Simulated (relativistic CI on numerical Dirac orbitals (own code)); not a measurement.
**Electric-dipole transitions in Hs LI**

Calculated at this level of theory: Dirac-Coulomb-Breit CI, separate exchange-only KLI orbitals for each configuration, QED by a radiative potential, unscaled Slater integrals (own radial code, finite nucleus).

CI space (outside the closed core [Ar] 3d10): 4s²4p⁶4d¹⁰4f¹², 4s²4p⁶4d⁹4f¹³, 4s²4p⁶4d¹⁰4f¹¹5s, 4s²4p⁶4d⁸4f¹⁴, 4s²4p⁶4d¹⁰4f¹⁰5s², 4s²4p⁵4d¹⁰4f¹³, 4s²4p⁶4d¹⁰4f¹¹5p, 4s²4p⁶4d¹⁰4f¹⁰5s5p, 4s²4p⁶4d⁹4f¹²5s, 4s²4p⁶4d¹⁰4f¹¹5d, 4s²4p⁶4d⁹4f¹¹5s², 4s²4p⁴4d¹⁰4f¹⁴, 4s²4p⁶4d¹⁰4f¹⁰5p², 4s²4p⁶4d¹⁰4f¹⁰5s5d, 4s4p⁶4d¹⁰4f¹³, 4s²4p⁶4d⁸4f¹³5s, 4s²4p⁶4d¹⁰4f¹¹5f, 4s²4p⁶4d⁹4f¹²5p, 4s²4p⁵4d⁹4f¹⁴, 4s²4p⁶4d¹⁰4f¹¹6s, 4s²4p⁶4d¹⁰4f¹¹5g, 4s²4p⁶4d⁸4f¹³5d, 4s²4p⁵4d¹⁰4f¹¹5s², 4s²4p⁵4d¹⁰4f¹²5s, 4p⁶4d¹⁰4f¹⁴, 4s²4p⁶4d¹⁰4f¹¹6d, 4s4p⁶4d⁹4f¹⁴, 4s²4p⁶4d¹⁰4f¹¹7s, 4s²4p⁴4d¹⁰4f¹³5s, 4s4p⁵4d¹⁰4f¹⁴, 4s4p⁶4d¹⁰4f¹²5s, 4s4p⁵4d¹⁰4f¹³5s, 4p⁶4d¹⁰4f¹³5s, 4s4p⁶4d¹⁰4f¹²6s, 4p⁶4d¹⁰4f¹³5p. Levels of other configurations are missing.

```csv
λ vac (Å),Lower,Upper,A (s⁻¹),log gf,S velocity/length
21.629,4s²4p⁶4d¹⁰4f¹² ³H4 [11],4s²4p⁶4d⁹4f¹³ ³G°3 [196],7.82e+12,0.58,0.76
21.897,4s²4p⁶4d¹⁰4f¹² ¹I6 [9],4s²4p⁶4d⁹4f¹³ ¹H°5 [186],7.04e+12,0.75,0.75
21.973,4s²4p⁶4d¹⁰4f¹² ³H5 [5],4s²4p⁶4d⁹4f¹³ ³G°4 [182],4.29e+12,0.45,0.76
24.957,4s²4p⁶4d¹⁰4f¹² ³H6 [1],4s²4p⁶4d⁹4f¹³ ³G°5 [91],5.63e+12,0.76,0.73
25.015,4s²4p⁶4d¹⁰4f¹² ³F4 [2],4s²4p⁶4d⁹4f¹³ ³D°3 [92],3.84e+12,0.40,0.75
25.466,4s²4p⁶4d¹⁰4f¹² ³H5 [5],4s²4p⁶4d⁹4f¹³ ³G°4 [107],2.42e+12,0.33,0.73
25.713,4s²4p⁶4d¹⁰4f¹² ¹I6 [9],4s²4p⁶4d⁹4f¹³ ³H°5 [113],1.95e+12,0.33,0.71
25.793,4s²4p⁶4d¹⁰4f¹¹5s ⁵I°8 [14],4s²4p⁶4d⁹4f¹²5s ⁵I8 [399],2.95e+12,0.70,0.97
25.859,4s²4p⁶4d¹⁰4f¹² ¹D2 [3],4s²4p⁶4d⁹4f¹³ ¹D°2 [90],3.03e+12,0.18,0.79
25.961,4s²4p⁶4d¹⁰4f¹² ³F4 [2],4s²4p⁶4d⁹4f¹³ ³F°4 [81],2.00e+12,0.26,0.77
25.969,4s²4p⁶4d¹⁰4f¹² ³H6 [1],4s²4p⁶4d⁹4f¹³ ³H°6 [74],9.28e+11,0.09,0.75
36.493,4s²4p⁶4d¹⁰4f¹¹5s ⁵I°8 [14],4s²4p⁶4d¹⁰4f¹¹5p ⁵I8 [200],1.52e+12,0.71,0.96
36.523,4s²4p⁶4d¹⁰4f¹¹5s ³F°4 [24],4s²4p⁶4d¹⁰4f¹¹5p ³G5 [218],2.38e+12,0.72,1.00
36.531,4s²4p⁶4d¹⁰4f¹¹5s ³H°6 [18],4s²4p⁶4d¹⁰4f¹¹5p ³I7 [208],2.32e+12,0.84,1.03
36.581,4s²4p⁶4d¹⁰4f¹¹5s ⁵I°7 [26],4s²4p⁶4d¹⁰4f¹¹5p ⁵I7 [225],1.48e+12,0.65,0.96
36.584,4s²4p⁶4d¹⁰4f¹¹5s ⁵G°5 [38],4s²4p⁶4d¹⁰4f¹¹5p ⁵H6 [249],2.25e+12,0.77,1.02
36.646,4s²4p⁶4d¹⁰4f¹¹5s ³G°5 [20],4s²4p⁶4d¹⁰4f¹¹5p ³F4 [209],1.92e+12,0.54,0.91
36.653,4s²4p⁶4d¹⁰4f¹¹5s ³F°4 [17],4s²4p⁶4d¹⁰4f¹¹5p ¹F3 [205],2.18e+12,0.49,0.92
36.679,4s²4p⁶4d¹⁰4f¹¹5s ³G°5 [16],4s²4p⁶4d¹⁰4f¹¹5p ³H6 [203],1.92e+12,0.70,1.02
36.679,4s²4p⁶4d¹⁰4f¹¹5s ⁵G°6 [30],4s²4p⁶4d¹⁰4f¹¹5p ⁵H7 [232],2.21e+12,0.83,1.03
36.712,4s²4p⁶4d¹⁰4f¹¹5s ⁵I°8 [14],4s²4p⁶4d¹⁰4f¹¹5p ⁵K9 [198],2.56e+12,0.99,1.05
36.722,4s²4p⁶4d¹⁰4f¹¹5s ⁵I°7 [26],4s²4p⁶4d¹⁰4f¹¹5p ⁵K8 [222],2.55e+12,0.94,1.05
36.787,4s²4p⁶4d¹⁰4f¹¹5s ³D°3 [22],4s²4p⁶4d¹⁰4f¹¹5p ³F4 [215],2.10e+12,0.58,0.99
36.788,4s²4p⁶4d¹⁰4f¹¹5s ³I°7 [15],4s²4p⁶4d¹⁰4f¹¹5p ³I7 [201],1.55e+12,0.67,0.96
36.792,4s²4p⁶4d¹⁰4f¹¹5s ³I°7 [15],4s²4p⁶4d¹⁰4f¹¹5p ⁵I8 [200],9.46e+11,0.51,1.04
36.794,4s²4p⁶4d¹⁰4f¹¹5s ⁵I°6 [27],4s²4p⁶4d¹⁰4f¹¹5p ³H5 [223],2.12e+12,0.67,0.90
36.817,4s²4p⁶4d¹⁰4f¹¹5s ³K°8 [35],4s²4p⁶4d¹⁰4f¹¹5p ³L9 [233],2.53e+12,0.99,1.06
36.830,4s²4p⁶4d¹⁰4f¹¹5s ³I°7 [44],4s²4p⁶4d¹⁰4f¹¹5p ³K8 [254],2.02e+12,0.84,1.05
36.855,4s²4p⁶4d¹⁰4f¹¹5s ³I°7 [15],4s²4p⁶4d¹⁰4f¹¹5p ³H6 [199],2.16e+12,0.76,0.90
36.942,4s²4p⁶4d¹⁰4f¹¹5s ³L°9 [48],4s²4p⁶4d¹⁰4f¹¹5p ³M10 [256],2.53e+12,1.04,1.07
```

Terms are leading LS components. Brackets give the number of a level in order of energy, since labels repeat. The list gives strong lines, with weight on those to low levels, among the lowest 400 of 9972 levels, so that lines to higher ones, which can be the strongest, are missing. Levels whose partners in the same complex of configurations lie outside the list can be far off, and so can their lines. Rates are taken at the computed energies, electric ones in the length gauge. A velocity-to-length ratio far from 1 marks an uncertain rate.

At this charge energies of transitions that change n are usually good to better than 1 %, and those within a shell (Δn = 0) to a few per cent.

From the table, what is the radiative lifetime of 4s²4p⁶4d¹⁰4f¹¹5p ⁵I8?

The listed rates from this level add up to about 2.46e+12 s⁻¹, 100 % of its decay; with all channels τ = 4.05e-13 s.

LS names give the leading component of a level, which can be under half, so a name can repeat, a term be missing and a line seem to break the LS rules.

Time and hardware: the run behind this took 12 s of wall time on one thread (processor not recorded).
